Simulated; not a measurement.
Ni I, configuration [Ar] 3d(up 4.75, down 3.25) 4s2 (fractional occupations, a model configuration).

Calculated with a radial shooting solver on a logarithmic mesh with Libxc functionals: scalar-relativistic Kohn-Sham, BLYP, spin-polarised, spherical densities, point nucleus.

Energy parts (eV):
total: -41385.995
kinetic: 41963.117
electron-nucleus: -99321.141
Hartree: 17702.728
exchange-correlation: -1730.699

Orbitals (lengths in bohr, moments of r in powers of bohr; r(max) is where P^2 peaks):
[
 {"orbital": "1s up", "occ.": "1", "eigenvalue (eV)": "-8214.619", "r(max)": "0.03540", "<r^4>": "0.00003982"},
 {"orbital": "1s down", "occ.": "1", "eigenvalue (eV)": "-8214.617", "r(max)": "0.03540", "<r^4>": "0.00003982"},
 {"orbital": "2s up", "occ.": "1", "eigenvalue (eV)": "-982.2780", "r(max)": "0.2046", "<r^4>": "0.008741"},
 {"orbital": "2s down", "occ.": "1", "eigenvalue (eV)": "-981.4508", "r(max)": "0.2045", "<r^4>": "0.008720"},
 {"orbital": "2p up", "occ.": "3", "eigenvalue (eV)": "-845.2606", "r(max)": "0.1648", "<r^4>": "0.006567"},
 {"orbital": "2p down", "occ.": "3", "eigenvalue (eV)": "-844.6338", "r(max)": "0.1647", "<r^4>": "0.006547"},
 {"orbital": "3s up", "occ.": "1", "eigenvalue (eV)": "-111.5578", "r(max)": "0.6388", "<r^4>": "0.6514"},
 {"orbital": "3s down", "occ.": "1", "eigenvalue (eV)": "-109.8469", "r(max)": "0.6392", "<r^4>": "0.6574"},
 {"orbital": "3p up", "occ.": "3", "eigenvalue (eV)": "-71.9544", "r(max)": "0.6459", "<r^4>": "0.9052"},
 {"orbital": "3p down", "occ.": "3", "eigenvalue (eV)": "-70.2902", "r(max)": "0.6466", "<r^4>": "0.9203"},
 {"orbital": "3d up", "occ.": "4.75", "eigenvalue (eV)": "-9.4526", "r(max)": "0.6269", "<r^4>": "5.521"},
 {"orbital": "3d down", "occ.": "3.25", "eigenvalue (eV)": "-7.9972", "r(max)": "0.6301", "<r^4>": "6.741"},
 {"orbital": "4s up", "occ.": "1", "eigenvalue (eV)": "-5.7106", "r(max)": "2.206", "<r^4>": "147.9"},
 {"orbital": "4s down", "occ.": "1", "eigenvalue (eV)": "-5.4826", "r(max)": "2.242", "<r^4>": "159.3"}
]

The highest occupied level is 4s down at -5.483 eV. Summed over all electrons, <r^2> = 35.69 bohr^2, which gives a Langevin (diamagnetic) susceptibility term of -28.3 x 10^-6 cm^3/mol. Spin moment in Bohr magnetons: 1.5. The density falls to 0.001 e/bohr^3 at r = 4.32 bohr.

Timing: the run behind this took 0.23 s of wall time on one thread (processor not recorded).
